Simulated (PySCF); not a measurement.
**Finite-field polarisability of Sb²⁺ (antimony, charge +2)**

[Kr] 4d10 5s2 5p1, 2P determinant. All numbers are calculated (PySCF 2.14, a scalar-relativistic core potential, in def2-QZVPPD with the def2 core potential (28 electrons)). Frozen: 4s2 4p6 4d10. Energy changes in a uniform field (μhartree):

```
axis  F (au)        HF       MP2      CCSD   CCSD(T)
   x  0.0034   -98.268   -96.667   -96.097   -96.074
   x  0.0068  -393.093  -386.692  -384.413  -384.320
   y  0.0034   -97.793   -96.632   -96.498   -96.509
   y  0.0068  -391.282  -386.639  -386.099  -386.146
   z  0.0034   -98.268   -96.667   -96.097   -96.074
   z  0.0068  -393.093  -386.692  -384.413  -384.320
```

Q: Derive α along x at CCSD(T) from the two fields.

A: With ΔE = −αF²/2 − γF⁴/24, α = −(16 ΔE(F) − ΔE(2F))/(6F²) = 16.62 bohr³.

Q: And the mean polarisability at each level?

A: HF 16.97, MP2 16.72, CCSD 16.65, CCSD(T) 16.65 bohr³.
